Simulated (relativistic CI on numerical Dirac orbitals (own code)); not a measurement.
**Line list: Electric-dipole lines, Fm56+**

Computed by Dirac-Coulomb-Breit CI, KLI orbitals optimised for each configuration, QED by a radiative potential, unscaled Slater integrals (own radial code, finite nucleus).

CI space (outside the closed core [Ar] 3d10): 4s²4p⁶4d⁸, 4s²4p⁶4d⁷4f, 4s²4p⁵4d⁹, 4s²4p⁵4d⁸4f, 4s4p⁶4d⁹, 4s4p⁶4d⁸4f, 4s²4p⁶4d⁷5s, 4s²4p⁶4d⁶4f5s, 4s²4p⁶4d⁷5p, 4s²4p⁵4d⁸5s, 4s²4p⁶4d⁷5f, 4s²4p⁶4d⁶5s5p, 4p⁶4d⁹4f, 4s²4p⁶4d⁷6p, 4s4p⁶4d⁸5p, 4p⁶4d⁹5p, 4p⁶4d¹⁰, 4p⁵4d¹⁰4f, 4p⁶4d⁹5s, 4p⁵4d¹⁰5s, 4p⁵4d⁹4f5s. Double excitations out of closed p, d and f shells are left out; levels of such configurations are missing from the list, as are those of other unlisted configurations, and high levels can miss mixing partners.

| λ vac (Å) | Lower | Upper | A (s⁻¹) | gf | Branching (%) |
| --- | --- | --- | --- | --- | --- |
| 26.572 | 4s²4p⁶4d⁸ ³F4 [1] | 4s²4p⁶4d⁷4f ³D°3 [141] | 6.16e+12 | 4.56e+00 | 63.0 |
| 26.750 | 4s²4p⁶4d⁸ ³F4 [1] | 4s²4p⁶4d⁷4f ¹F°3 [137] | 2.74e+12 | 2.06e+00 | 44.1 |
| 26.844 | 4s²4p⁶4d⁸ ¹D2 [2] | 4s²4p⁶4d⁷4f ³P°2 [144] | 8.72e+12 | 4.71e+00 | 97.2 |
| 26.900 | 4s²4p⁶4d⁸ ¹D2 [2] | 4s²4p⁶4d⁷4f ³D°3 [141] | 3.51e+12 | 2.66e+00 | 35.9 |
| 26.944 | 4s²4p⁶4d⁸ ³F4 [1] | 4s²4p⁶4d⁷4f ³F°4 [133] | 8.01e+12 | 7.84e+00 | 98.5 |
| 26.956 | 4s²4p⁶4d⁸ ¹S0 [3] | 4s²4p⁶4d⁷4f ¹P°1 [151] | 9.30e+12 | 3.04e+00 | 92.2 |
| 26.975 | 4s²4p⁶4d⁸ ³F3 [4] | 4s²4p⁶4d⁷4f ³F°3 [203] | 2.98e+12 | 2.27e+00 | 52.1 |
| 27.039 | 4s²4p⁶4d⁸ ³P2 [5] | 4s²4p⁶4d⁷4f ³F°2 [206] | 5.02e+12 | 2.75e+00 | 56.3 |
| 27.082 | 4s²4p⁶4d⁸ ¹D2 [2] | 4s²4p⁶4d⁷4f ¹F°3 [137] | 3.22e+12 | 2.48e+00 | 51.9 |
| 27.099 | 4s²4p⁶4d⁸ ³F4 [1] | 4s²4p⁶4d⁷4f ³G°5 [130] | 8.38e+12 | 1.02e+01 | 99.6 |
| 27.139 | 4s²4p⁶4d⁸ ³F3 [4] | 4s²4p⁶4d⁷4f ³D°2 [200] | 3.74e+12 | 2.07e+00 | 57.7 |
| 27.190 | 4s²4p⁶4d⁸ ¹G4 [7] | 4s²4p⁶4d⁷4f ¹H°5 [207] | 7.90e+12 | 9.63e+00 | 100.0 |
| 27.326 | 4s²4p⁶4d⁸ ³F3 [4] | 4s²4p⁶4d⁷4f ³G°4 [197] | 7.19e+12 | 7.24e+00 | 89.4 |
| 27.365 | 4s²4p⁶4d⁸ ³P2 [5] | 4s²4p⁶4d⁷4f ³D°3 [202] | 5.57e+12 | 4.38e+00 | 71.5 |
| 27.389 | 4s²4p⁶4d⁸ ¹G4 [7] | 4s²4p⁶4d⁷4f ¹G°4 [204] | 6.80e+12 | 6.89e+00 | 84.4 |
| 27.423 | 4s²4p⁶4d⁸ ³F2 [8] | 4s²4p⁶4d⁷4f ³G°3 [222] | 8.23e+12 | 6.50e+00 | 100.0 |
| 30.872 | 4s²4p⁶4d⁷4f ⁵I°8 [27] | 4s²4p⁵4d⁸4f ⁵H7 [303] | 4.07e+12 | 8.73e+00 | 82.5 |
| 30.910 | 4s²4p⁶4d⁷4f ³I°7 [16] | 4s²4p⁵4d⁸4f ³H6 [276] | 3.78e+12 | 7.05e+00 | 82.8 |
| 30.976 | 4s²4p⁶4d⁷4f ⁵G°5 [11] | 4s²4p⁵4d⁸4f ³G4 [265] | 2.66e+12 | 3.45e+00 | 63.6 |
| 32.783 | 4s²4p⁶4d⁷4f ³I°7 [16] | 4s²4p⁵4d⁸4f ³I7 [247] | 1.98e+12 | 4.78e+00 | 87.9 |

Terms are leading LS components. Brackets give the number of a level in order of energy, since labels repeat. The list gives strong lines, with weight on those to low levels, without lines whose two gauges differ by over a factor of 2.5, among the lowest 400 of 2840 levels, so that lines to higher ones, which can be the strongest, are missing. Levels whose partners in the same complex of configurations lie outside the list can be far off, and so can their lines. Rates are taken at the computed energies, electric ones in the length gauge.

At this charge energies of transitions that change n are usually good to better than 1 %, and those within a shell (Δn = 0) to a few per cent.

LS names give the leading component of a level, which can be under half, so a name can repeat, a term be missing and a line seem to break the LS rules.

Timing: the calculation behind this took 4.7 s of wall time on one thread of Intel Xeon Platinum 8259CL (Skylake/Cascade Lake). The host was shared, so the time is rough.
